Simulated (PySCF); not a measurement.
This PySCF input asks for the NMR shieldings of C3H11BNP; the geometry comes from GFN2-xTB.

```python
import basis_set_exchange as bse
import numpy as np
from pyscf import gto, dft
from pyscf.prop import nmr

atoms = """
C     1.970975    0.398782   -0.698833
C     1.869652   -0.612255    0.156185
B     0.603751   -1.509602    0.367394
P    -0.720548    2.536519   -0.257607
N    -0.644445   -1.012495    0.061134
C    -1.924406   -1.663950    0.181996
H     2.873335    0.981561   -0.818231
H     1.151345    0.682370   -1.346467
H     2.754438   -0.847733    0.740528
H     0.697287   -2.599996    0.792994
H     0.333644    3.302198   -0.729888
H    -0.079468    2.286190    0.946602
H    -1.372894    3.651670    0.247419
H    -0.731371   -0.067719   -0.295817
H    -2.577479   -1.119801    0.871101
H    -2.427559   -1.719027   -0.787894
H    -1.783254   -2.674684    0.559475
"""
names = dict.fromkeys(["C", "B", "P", "N", "H"], "pcSseg-1")
basis = {el: gto.basis.parse(bse.get_basis(n, elements=[el], fmt="nwchem")) for el, n in names.items()}
mol = gto.M(atom=atoms, basis=basis, charge=0, verbose=0)
mf = dft.RKS(mol, xc="PBE0")
mf.grids.level = 2
mf.grids.alignment = dft.numint.BLKSIZE   # the property module wants whole blocks of grid points
mf.conv_tol = 1e-9
mf.kernel()

calc = nmr.RKS(mf)   # GIAO
C = mf.mo_coeff
Co = C[:, mf.mo_occ > 0]
resp = mf.gen_response(singlet=True, hermi=2)
def vind(x):   # induced exchange potential for any number of trial vectors
    d = np.einsum("pi,xij,qj->xpq", C, 2 * x.reshape(-1, C.shape[1], Co.shape[1]), Co, optimize=True)
    return np.einsum("xpq,pi,qj->xij", resp(d - d.transpose(0, 2, 1)), C, Co, optimize=True).ravel()
mo1, _ = nmr.rhf.solve_mo1(calc, with_cphf=vind)
sigma = calc.kernel(mo1)
for i, s in enumerate(sigma):   # ppm
    print("%2d %-2s %9.2f" % (i, mol.atom_pure_symbol(i), np.trace(s) / 3))
```

Q: Give the expected output.

A: 
```
 0 C      52.16
 1 C      37.62
 2 B      67.33
 3 P     602.54
 4 N     136.66
 5 C     149.48
 6 H      25.85
 7 H      25.83
 8 H      25.09
 9 H      26.92
10 H      30.15
11 H      29.94
12 H      30.01
13 H      26.10
14 H      28.56
15 H      28.60
16 H      28.52
```

These numbers come from an equivalent density-fitted implementation of the same equations, which agrees with the script to about 0.01 ppm for H and up to a few tenths of a ppm for heavy atoms, so last digits may differ.

Size and cost of the density-fitted run: 164 basis functions, 55 s wall time on 1 thread of an Intel Xeon, shared host; peak memory 0.75 GiB.
